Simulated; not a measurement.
Ti3+, 19 electrons, occupied as [Ne] 3s2 3p5 3d2 (not the ground configuration).

Calculated with a radial shooting solver on a logarithmic mesh with Libxc functionals: Dirac Kohn-Sham, B86b exchange with PBE correlation, spin-unpolarised, spherical densities, point nucleus; open shells fill j = l - 1/2 first.

Energy parts (eV):
| part | energy |
|---|---|
| total | -23149.460 |
| kinetic | 23377.829 |
| electron-nucleus | -54412.898 |
| Hartree | 9006.626 |
| exchange-correlation | -1121.017 |

Orbitals (lengths in bohr, moments of r in powers of bohr):
1s1/2: occ. 2; eigenvalue (eV) -4907.609; <r^2> 0.006510
2s1/2: occ. 2; eigenvalue (eV) -573.2264; <r^2> 0.1246
2p1/2: occ. 2; eigenvalue (eV) -484.6009; <r^2> 0.1022
2p3/2: occ. 4; eigenvalue (eV) -478.8104; <r^2> 0.1040
3s1/2: occ. 2; eigenvalue (eV) -96.2748; <r^2> 1.126
3p1/2: occ. 2; eigenvalue (eV) -72.5804; <r^2> 1.282
3p3/2: occ. 3; eigenvalue (eV) -71.8818; <r^2> 1.300
3d3/2: occ. 2; eigenvalue (eV) -35.7292; <r^2> 1.912
3d5/2: occ. 0; eigenvalue (eV) -35.6641; <r^2> 1.919
4s1/2: occ. 0; eigenvalue (eV) -26.7471; <r^2> 7.615
4p1/2: occ. 0; eigenvalue (eV) -21.2332; <r^2> 9.728
4p3/2: occ. 0; eigenvalue (eV) -21.1287; <r^2> 9.816

The highest occupied level is 3d3/2 at -35.729 eV. Summed over all electrons, <r^2> = 13.42 bohr^2, which gives a Langevin (diamagnetic) susceptibility term of -10.6 x 10^-6 cm^3/mol.

The calculation behind this took 0.13 s of wall time on one thread (processor not recorded).
